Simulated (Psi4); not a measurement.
ClLi (SMILES [Li][Cl]), singlet, geometry from GFN2-xTB (such geometries of metal compounds can be far from the true shape).

Input for Psi4:
```
memory 2 GB

molecule mol {
0 1
Li   -0.000000   -0.000000   -1.663114
Cl    0.000000    0.000000    0.293491
}

set {
  basis def2-svp
  reference rks
}

energy('r2scan')
print_variables()
```

Task: What does this run give for the nuclear repulsion energy, dipole moment, total energy, number of basis functions?

Result: 
```yaml
nuclear_repulsion_energy: 13.7933 Eh
dipole_moment: 6.48 D
total_energy: -467.6073 Eh
number_of_basis_functions: 27
```
